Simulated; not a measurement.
`C[SiH](O)Br` + silanol → `O[SiH](Br)O[SiH3]` + CH₄  (ligand exchange at the Si–C bond)

Computed with an electronic-structure code on PBE0-D4/def2-TZVP structures; ΔE is electronic, products minus reactants. CCSD(T)/CBS adds triple-zeta CCSD(T) − MP2 to the extrapolated MP2 energy (def2 sets, frozen cores). This one scheme is used for every species. Functionals use def2-TZVPP. B3LYP here is the variant with VWN-RPA as its local correlation; programs differ in this. For Br outer-core shells are correlated without core-valence functions, which leaves a few kJ/mol of doubt a bond. Scalar relativity is left out up to krypton. One conformer a species, not always the lowest.

**Question.** Is it downhill or uphill in electronic energy at CCSD(T)/CBS, and by how much? (Estimate.)

**Answer.** The calculation gave: Downhill: ΔE = -31.3 kcal/mol.

**Question.** What do these levels give: PBE-D4, BLYP-D4, B97M-V, PBE0-D4, PBE-QIDH, r2SCAN, B3LYP, BHLYP, CAM-B3LYP, MP2/def2-SVP, SCS-MP2/def2-QZVPP, HF/CBS(def2)? (Estimate.)

**Answer.** Computed: PBE-D4 -28.3, BLYP-D4 -31.6, B97M-V -31.9, PBE0-D4 -29.4, PBE-QIDH -30.5, r2SCAN -30.9, B3LYP -30.9, BHLYP -32.7, CAM-B3LYP -31.7, MP2/def2-SVP -31.6, SCS-MP2/def2-QZVPP -32.2, HF/CBS(def2) -35.1 kcal/mol.

Largest T1 diagnostic among the species: 0.011.

From PBE to PBE0 (25 % exact exchange), in def2-TZVPP and without D4, ΔE moves by −1.1 kcal/mol. Leaving LDA and LC-ωPBE aside and taking each functional with its dispersion term where it has one, the values, not all of them listed here, spread over 5.8 kcal/mol, from BHLYP-D4 to PBE-D4. LDA lies −0.8 kcal/mol from PBE without D4.

Wall-clock times of runs on species here (5 to 10 atoms): BLYP-D4/def2-TZVPP single point (4 runs), 0.25 to 2.1 s each; PBE0-D4/def2-TZVPP single point (4 runs), 0.25 to 3.6 s each; MP2/def2-QZVPP single point (3 runs), 4.3 to 24 s each; PBE0-D4/def2-TZVP vibrational analysis (4 runs), 1.7 s to 3 min each. They ran on 2 to 4 threads of AMD EPYC 7B13 or AMD EPYC 9R45 (where recorded). Some hosts were shared, so the times are rough. The program was a development build.
